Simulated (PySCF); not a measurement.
Level of theory: delta-SCF UKS SCAN, pcX-2 on the ionised atom, pcseg-1 elsewhere, spin-free X2C (PySCF 2.14.0). Geometries: PBE0-D3(BJ)/def2-SVP; isolated species, one conformer each. Values against the vacuum level.

Problem. Order these sites by rising C 1s binding energy.
A. C7 in `[CH3:1][CH:2]([CH3:3])[Ga@H-:4]([F:5])[S+:6]([CH3:7])[CH3:8]`
B. C7 in `[CH:1]#[C:2][C@@H:3]1[BH:4][CH2:5][CH2:6][C@@H:7]1[O:8][CH3:9]`
C. C3 in `[CH:1]#[C:2][C@@H:3]1[BH:4][CH2:5][CH2:6][C@H:7]1[O:8][CH3:9]`
D. C4 in `[GeH3:1][O:2][GeH2:3][CH:4]1[CH2:5][CH2:6]1`

Solution. D (290.20 eV), C (290.73 eV), A (291.59 eV), B (291.85 eV).

The highest is bonded to O, 2 C and H, the lowest to 2 C, H and Ge; the range is 1.65 eV.

Run times: 4 timed runs behind this (inputs of 16 to 22 atoms) took 42 s to 7.2 min of wall time each, on one thread of Arm Neoverse N1 (where recorded). Some hosts were shared with other jobs, which can slow a run.
